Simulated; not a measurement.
Species: neutral uranium. Configuration: [Rn] 5f5 6d0.5 7p0.5 (fractional occupations, a model configuration).

Method: Dirac Kohn-Sham, PBE, spin-unpolarised, spherical densities, point nucleus; open shells are shared between the two j in proportion to 2j + 1; computed with a radial shooting solver on a logarithmic mesh with Libxc functionals.

Energy parts (eV):
total: -764167.72
kinetic: 937887.65
electron-nucleus: -1974420.47
Hartree: 285398.07
exchange-correlation: -13032.96

Orbitals (lengths in bohr, moments of r in powers of bohr; r(max) is where P^2 peaks):
orbital      occ.  eigenvalue (eV)    r(max)
1s1/2           2        -115831.0  0.008110
2s1/2           2        -21627.50   0.04851
2p1/2           2        -20848.42   0.03464
2p3/2           4        -17018.50   0.04357
3s1/2           2        -5455.138    0.1369
3p1/2           2        -5102.386    0.1268
3p3/2           4        -4219.873    0.1446
3d3/2           4        -3663.891    0.1112
3d5/2           6        -3484.959    0.1159
4s1/2           2        -1386.184    0.3049
4p1/2           2        -1227.496    0.3009
4p3/2           4        -997.4544    0.3354
4d3/2           4        -745.4956    0.3232
4d5/2           6        -703.2171    0.3331
4f5/2           6        -372.1567    0.2835
4f7/2           8        -361.1456    0.2878
5s1/2           2        -303.9037    0.6342
5p1/2           2        -242.4728    0.6530
5p3/2           4        -188.2147    0.7249
5d3/2           4         -98.6903    0.7847
5d5/2           6         -90.6916    0.8085
6s1/2           2         -44.6413     1.361
6p1/2           2         -27.4421     1.495
6p3/2           4         -19.1905     1.701
6d3/2         0.2          -2.3265     2.523
7p1/2    0.166667          -2.0381     4.850
6d5/2         0.3          -1.9752     2.689
7p3/2    0.333333          -1.5812     5.705
5f5/2     2.14286          -0.7459     1.075
5f7/2     2.85714          -0.0893     1.101

The highest occupied level is 5f7/2 at -0.089 eV. Summed over all electrons, <r^2> = 204.0 bohr^2, which gives a Langevin (diamagnetic) susceptibility term of -162 x 10^-6 cm^3/mol. The density falls to 0.001 e/bohr^3 at r = 4.83 bohr.

Run time: the calculation behind this took 2.1 s of wall time on one thread (processor not recorded).
